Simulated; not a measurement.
Values are calculated unless marked as measured or tabulated.
Bi2+, configuration [Hg] 6p1.

Level of theory: scalar-relativistic Kohn-Sham, Wu-Cohen GGA, spin-polarised, spherical densities, point nucleus; open shells are filled with parallel spins first (spin-orbit coupling, left out, can overturn this in heavy ions) (a radial shooting solver on a logarithmic mesh with Libxc functionals).

Energy parts (eV):
total: -585821.99
kinetic: 664746.79
electron-nucleus: -1463279.29
Hartree: 223396.40
exchange-correlation: -10685.89

Orbitals (lengths in bohr, moments of r in powers of bohr; r(max) is where P^2 peaks):
orbital  occ.  eigenvalue (eV)    r(max)   <1/r>
1s up       1        -90699.29  0.009654   103.4
1s down     1        -90699.28  0.009654   103.4
2s up       1        -16310.25   0.05618   24.28
2s down     1        -16310.25   0.05618   24.28
2p up       3        -13952.76   0.04691   21.22
2p down     3        -13952.75   0.04691   21.22
3s up       1        -3950.357    0.1584   8.994
3s down     1        -3950.348    0.1584   8.994
3p up       3        -3277.027    0.1589   8.109
3p down     3        -3277.016    0.1589   8.109
3d up       5        -2601.271    0.1294   7.603
3d down     5        -2601.262    0.1294   7.603
4s up       1        -920.1371    0.3558   3.880
4s down     1        -920.1208    0.3558   3.880
4p up       3        -699.5642    0.3759   3.479
4p down     3        -699.5467    0.3759   3.479
4d up       5        -447.6589    0.3815   3.131
4d down     5        -447.6394    0.3815   3.131
4f up       7        -170.2828    0.3419   2.745
4f down     7        -170.2608    0.3419   2.745
5s up       1        -175.4348    0.7701   1.647
5s down     1        -175.3884    0.7701   1.647
5p up       3        -113.4445    0.8597   1.410
5p down     3        -113.3919    0.8598   1.411
5d up       5         -44.6030     1.033   1.067
5d down     5         -44.4400     1.032   1.070
6s up       1         -31.1836     1.840  0.6180
6s down     1         -30.4047     1.827  0.6243
6p up       1         -19.6757     2.283  0.4835
6p down     0         -18.6957     2.261  0.4853

The highest occupied level is 6p up at -19.676 eV. For comparison, the ionisation energy in NIST's Atomic Spectra Database is 25.571 eV (measured). In exact Kohn-Sham theory the highest level is minus the ionisation energy, but local and semilocal functionals leave it too shallow, through self-interaction and a potential that decays too fast; potentials with the right tail come closer. The density falls to 0.001 e/bohr^3 at r = 3.91 bohr. Spin moment in Bohr magnetons: 1. Summed over all electrons, <r^2> = 49.45 bohr^2, which gives a Langevin (diamagnetic) susceptibility term of -39.2 x 10^-6 cm^3/mol.

The calculation behind this took 0.32 s of wall time on one thread (processor not recorded).
